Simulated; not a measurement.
PBE against PBE0 for [SnF3]+, multiplicity 1. Each level is taken at its own relaxed geometries (where no basis is named, def2-TZVP with def2 ECPs; correlated levels with the program's default frozen cores; DFT functionals carry a dispersion term only where D3 is named).

The structure compared is the lowest at PBE0 among those that both levels reach and that pass the checks made (modes over 15 cm⁻¹, clear bonding, no singlet with degenerate open orbitals and, where defined, T1 under 0.022 for singlets or 0.03 for open shells and <S²> within 0.1 of the pure value). Its geometry at PBE:

```xyz
4

Sn    -0.0009     0.0000    -0.0006
F     -1.6330    -0.9028     0.0845
F      0.0886     1.7055    -0.7549
F      1.5452    -0.8027     0.6709
```
Charge +1, spin multiplicity 1.

```json
[
 {"quantity": "mean F–Sn bond (Å)", "PBE": "1.867", "PBE0": "…", "MP2": "1.836"},
 {"quantity": "highest mode (cm⁻¹)", "PBE": "704", "PBE0": "…", "MP2": "771"},
 {"quantity": "harmonic zero-point energy (kcal/mol)", "PBE": "3.49", "PBE0": "…", "MP2": "3.85"}
]
```

Task: Estimate the withheld PBE0 values from the levels shown.

Result: 
- mean F–Sn bond (Å), PBE0: 1.837
- highest mode (cm⁻¹), PBE0: 758
- harmonic zero-point energy (kcal/mol), PBE0: 3.77

PBE − PBE0: mean F–Sn bond (Å) +0.030; highest mode (cm⁻¹) -54; harmonic zero-point energy (kcal/mol) -0.28.

The ab initio and DFT runs are restricted. MP2 started from a stationary point reached with PBE/def2-TZVP with def2 ECPs. Only some starts were tried; other isomers or loose complexes may lie lower. Modes are matched by rank, not by symmetry. 

PBE0 is itself an approximate functional, so these are differences between two approximations. Differences are taken before rounding.
Bonds are judged by distance (1.2 times the sum of covalent radii, 1.32 for bridging hydrogen, 1.5 where pieces are held stiffly; atoms across a flat four-ring of two O, N, S or halogen bridges, and doubly bridged s-block atoms, are not joined).
